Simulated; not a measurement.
Species: the francium ion Fr4+. Configuration: [Hg] 6p3. Method: scalar-relativistic Kohn-Sham, AM05, spin-unpolarised, spherical densities, finite nucleus; Fermi nuclear charge, rms radius 5.6951 fm; computed with a radial shooting solver on a logarithmic mesh with Libxc functionals.

Radial electron density D(r) = 4 pi r^2 rho(r):

r (bohr)  D(r) (e/bohr)
0.002507          52.51
0.002919          61.77
0.003371          71.24
0.003924          81.73
0.004532          91.75
0.005276          101.9
0.006093          110.4
0.007093          117.5
0.008192          121.9
0.009461          123.5
0.01101           122.2
0.01272           118.6
0.01481           113.7
0.0171            110.0
0.01991           109.4
0.02299           113.9
0.02677           124.7
0.03091           139.3
0.0357            154.5
0.04156           165.7
0.048             167.5
0.05588           158.9
0.06453           145.3
0.07512           134.0
0.08676           133.6
0.101             144.5
0.1166            156.8
0.1347            158.3
0.1568            141.7
0.1811            116.2
0.2108            96.61
0.2435            95.53
0.2835            106.3
0.3274            111.0
0.3811            98.70
0.4402            75.07
0.5083            52.41
0.5918            38.53
0.6834            33.62
0.7956            30.46
0.9189            25.50
1.07              18.68
1.235             12.90
1.438             8.692
1.661             6.167
1.918             4.310
2.233             2.660
2.579             1.425
3.002            0.5889
3.467            0.1991
4.036           0.04699
4.662          0.008643
5.427         0.0009729

D(r) has 4 maxima, at r = 0.00954, 0.0457, 0.127, 0.320 bohr, and minima at 0.0188, 0.0814, 0.228 bohr, inside which lie 1.85, 10.95, 30.12 electrons.

The run behind this took 0.2 s of wall time on one thread (processor not recorded).
